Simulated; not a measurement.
Reactions of CH$_{6}$BClOSi (`CB(Cl)[SiH2]O`).

Computed with an electronic-structure code on PBE0-D4/def2-TZVP structures; ΔE is electronic, products minus reactants. CCSD(T)/CBS is the MP2 limit (def2-TZVPP, def2-QZVPP) plus CCSD(T) − MP2 in def2-TZVPP, frozen cores. This one scheme is used for every species, atoms too. Open shells (•) are unrestricted, without spin–orbit coupling. Spin–orbit coupling would lower the free atoms: a little for B, C, Cl, O, Si. For Se outer-core shells are correlated without core-valence functions, so the limit isn't a true one: a few kJ/mol of doubt a bond, and 10 to 20 or more in all where bonds break to atoms. Scalar relativity is left out up to krypton. Each species was taken in one conformer, which may not be the lowest.

Q: Order these by ΔE at CCSD(T)/CBS, lowest first. (Best estimate.)
A. `CB(Cl)[SiH2]O` + `C[SiH](N)Cl` → `C[SiH](Cl)[SiH2]O` + `CB(N)Cl`
B. `CB(Cl)[SiH2]O` + NH₃ → `CB(N)Cl` + silanol
C. `CB(Cl)[SiH2]O` → `C[SiH2]B(O)Cl`
D. `CB(Cl)[SiH2]O` → `CB(Cl)O[SiH3]`
E. `CB(Cl)[SiH2]O` → `C[B]Cl`• + `O[SiH2]`•
F. `CB(Cl)[SiH2]O` → B• + C• + Cl• + 6 H• + O• + Si•
G. `CB(Cl)[SiH2]O` + H₂Se → `CB(Cl)[SeH]` + silanol
H. `CB(Cl)[SiH2]O` + `OCO` → `OCO[SiH2]O` + `CBCl`

A: D (-165.8 kJ/mol), B (-151.7 kJ/mol), H (-136.1 kJ/mol), G (-98.3 kJ/mol), A (-80.6 kJ/mol), C (-44.3 kJ/mol), E (+369.1 kJ/mol), F (+3974.3 kJ/mol).

Largest T1 diagnostic: 0.015, for `O[SiH2]`•.

Wall times of runs on species here (3 to 12 atoms): PBE0-D4/def2-TZVPP single point (15 runs), 0.46 to 4.7 s each on 2 to 4 threads; PBE0-D4/def2-TZVP vibrational analysis (10 runs), 4.5 s to 2.5 min each on 2 to 4 threads, plus one NVIDIA H100 GPU for one of the runs. They ran on various AMD EPYC and Arm Neoverse processors (where recorded). Some hosts and some GPUs were shared with other jobs. The program was a development build.
